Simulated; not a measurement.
**Question.** Predict a relaxed structure of Na(C5H4Me) (C₆H₇Na), charge 0, singlet, at PBE-D4/def2-SVP.

**Answer.** 
```xyz
14

Na    0.788   -2.081    0.467
C     0.270    0.428    0.171
C     1.119    1.553    0.705
C     0.351   -0.144   -1.139
C    -0.726   -1.073   -1.297
C    -1.476   -1.085   -0.082
C    -0.859   -0.163    0.823
H     1.216    1.517    1.810
H     0.686    2.549    0.460
H     2.144    1.543    0.278
H     1.077    0.141   -1.914
H    -0.966   -1.635   -2.211
H    -2.396   -1.657    0.106
H    -1.229    0.106    1.824
```
Point group Cs (tolerance 0.1 Å). This is one stationary point.

Cost: the PBE-D4/def2-SVP relaxation behind this (14 atoms in its input) took 17 s on 4 threads of Arm Neoverse N1. The host was shared, so the time is rough. The program was a development build.
